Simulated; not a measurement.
A set of 12 reactions (isomerisation), with CCSD(T)/CBS values in kJ/mol:

| reaction | ΔE |
| --- | --- |
| `O=[CH][SnH2][GeH3]` → `[SnH3][CH]1[O][GeH2]1` | 88.9 |
| `C[SiH2]CCF` → `C[SiH2]C(C)F` | 14.0 |
| `C[C@@H]1CCC[C@H]1C` → `C[C@@H]1CC[C@@H](C)C1` | 2.8 |
| `F[C]1([InH2])C=N1` → `[CH3][In]([F])[C]#N` | -397.5 |
| `C/C=C(\O)F` → `OC1(F)CC1` | 40.8 |
| `FC([SiH3])I` → `C[SiH](F)I` | -389.5 |
| `CC=C=C[SiH3]` → `C=CC1C[SiH2]1` | 8.4 |
| `C[SiH2]OC(=N)F` → `O=CNC(F)[SiH3]` | 141.4 |
| `CC(O)[SiH2]O` → `C[Si](C)(O)O` | -270.2 |
| `O[SiH2][CH2][SbH2]` → `[SiH3]C[O][SbH2]` | 201.5 |
| `[NH2][GeH]1[CH2][SiH2]1` → `C1[NH][GeH2][SiH2]1` | -0.8 |
| `[OH][InH][S][SiH2]F` → `[F][In]([SH])[O][SiH3]` | 52.1 |

Calculated with an electronic-structure code (gas phase, PBE0-D4/def2-TZVP geometries, no zero-point term in ΔE). CCSD(T)/CBS adds triple-zeta CCSD(T) − MP2 to the extrapolated MP2 energy (def2 sets, frozen cores). DFT in def2-TZVPP. def2 core potentials past Kr. For Ge, I, In, Sb, Sn outer-core shells are correlated without core-valence functions, which leaves a few kJ/mol of doubt a bond. Scalar relativity is left out up to krypton. Each species was taken in one conformer, which may not be the lowest. Close contacts that the SMILES don't draw, and that count in the energies: F···In 2.62 Å in `[OH][InH][S][SiH2]F`.

(1) Give the mean, mean absolute and largest difference (level minus CCSD(T)/CBS, kJ/mol) for: PBE-D4, PBE0-D4, ωB97X-V, ωB97M-V, PBE, HF/def2-TZVPP, SCS-MP2/def2-TZVPP, CCSD/def2-TZVPP, CCSD(T)/def2-TZVPP, MP2/def2-QZVPP, SCS-MP2/def2-QZVPP, HF/CBS(def2), MP2/CBS(def2), CCSD/CBS(def2). (Best estimate.)

The largest T1 diagnostic in the set is 0.015, for `[F][In]([SH])[O][SiH3]` (customary mark 0.02).

CCSD(T)/CBS is a level of theory with its own doubt, and the functionals carry their triple-zeta basis error, so these figures describe this set and don't rank the functionals.

Results:

(1) Computed: 
```
             level  mean  mean absolute  largest
            PBE-D4   4.8           13.0     52.5
           PBE0-D4   3.4            9.5     46.6
           ωB97X-V   0.7            9.1     32.6
           ωB97M-V   2.3            4.9     25.6
               PBE   4.7           12.4     49.9
     HF/def2-TZVPP   2.1           14.7     48.3
SCS-MP2/def2-TZVPP  -1.4            3.2    -11.6
   CCSD/def2-TZVPP   0.8            3.2      8.8
CCSD(T)/def2-TZVPP   1.1            2.4      6.9
    MP2/def2-QZVPP  -3.2            7.1    -15.1
SCS-MP2/def2-QZVPP  -2.3            3.3    -14.5
      HF/CBS(def2)   1.3           15.6     47.3
     MP2/CBS(def2)  -3.4            7.9    -17.3
    CCSD/CBS(def2)  -0.3            2.5      6.2
```

Wall times of runs on species here (8 to 21 atoms): PBE-D4/def2-TZVPP single point (24 runs), 1.1 to 13 s each on 2 to 4 threads, plus one NVIDIA H100 GPU for 2 of the runs; B97M-V/def2-TZVPP single point (21 runs), 2.8 to 28 s each on 2 to 4 threads, plus one NVIDIA H100 GPU for 2 of the runs; CCSD(T)/def2-QZVPP single point, 29 s on one NVIDIA H100 GPU, with 2 threads; CCSD(T)/def2-TZVPP single point (24 runs), 6 s to 7.3 min each on 2 to 4 threads, plus one NVIDIA H100 GPU for 3 of the runs. They ran on various AMD EPYC, Arm Neoverse and Intel Xeon processors (where recorded). Some hosts and some GPUs were shared, so the times are rough. The program was a development build.
